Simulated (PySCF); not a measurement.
The same groups moved round the core (benzene trifluoromethyl+silyl). Isolated molecules, 0 K electronic values unless said otherwise. Strings in code marks are SMILES.

The HOMO from two functionals at the same geometries (B3LYP-D3(BJ)/def2-SVP), both in PySCF: PBE-D3(BJ)/def2-TZVP and M06-2X/def2-TZVP. 

```csv
species,PBE-D3(BJ)/def2-TZVP (eV),M06-2X/def2-TZVP (eV)
`c1cc(C(F)(F)F)ccc1[SiH3]`,-6.88,-9.02
`FC(F)(F)c1cccc([SiH3])c1`,-6.85,-8.95
`FC(F)(F)c1ccccc1[SiH3]`,-6.82,-8.92
```

Over these rows, drawn at random from the members with no instability flagged (it was tested for open shells, ions and some series alone), PBE minus M06-2X: mean +2.12 eV, from +2.10 eV to +2.14 eV.
